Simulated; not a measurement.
Gas-phase electronic energies from the program, PBE0-D4/def2-TZVP geometries. CBS: MP2 limit from def2 TZ/QZ plus the TZ coupled-cluster correction, frozen cores. This one scheme is used for every species. DFT in def2-TZVPP. B3LYP here is the variant with VWN-RPA as its local correlation; programs differ in this. HSE06 is defined as in plane-wave codes. Scalar relativity is left out up to krypton. Each species was taken in one conformer, which may not be the lowest.

`O[CH2][ZnH]` + CH₃SH → `CSCO` + `[ZnH2]`  (substitution at a C–Zn bond)

```tsv
level	ΔE (kJ/mol)	difference from CCSD(T)/CBS
LDA (SPW92)	-25.6	-8.5
HSE06-D4	-22.6	-5.5
B2PLYP	-16.5	0.6
revPBE	-12.4	4.7
B3LYP	-13.8	3.3
BHLYP	-19.3	-2.2
HF/def2-SVP	-22.0	-4.9
MP2/def2-TZVPP	-18.7	-1.6
HF/CBS(def2)	-24.6	-7.5
MP2/CBS(def2)	-17.2	-0.1
CCSD(T)/CBS	-17.1	0
```

Largest T1 diagnostic among the species: 0.016.

Leaving LDA and LC-ωPBE aside and taking each functional with its dispersion term where it has one, the values, not all of them listed here, spread over 13.4 kJ/mol, from B97M-V to B2PLYP. LDA lies −9.5 kJ/mol from PBE without D4. The D4 term adds −6.0 kJ/mol with B3LYP and −3.3 kJ/mol with PBE0; it sums over pairs of atoms, weighted by their polarisabilities, and B3LYP, whose exchange is more repulsive, gets the larger term.

Wall-clock times of runs on species here (3 to 10 atoms): CCSD(T)/def2-SVP single point (2 runs), 0.2 to 3.5 s each; PBE0-D4/def2-TZVP vibrational analysis (4 runs), 7.5 s to 2 min each. They ran on 2 to 4 threads of various AMD EPYC, Arm Neoverse and Intel Xeon processors (where recorded). Some hosts were shared, so the times are rough. The program was a development build.
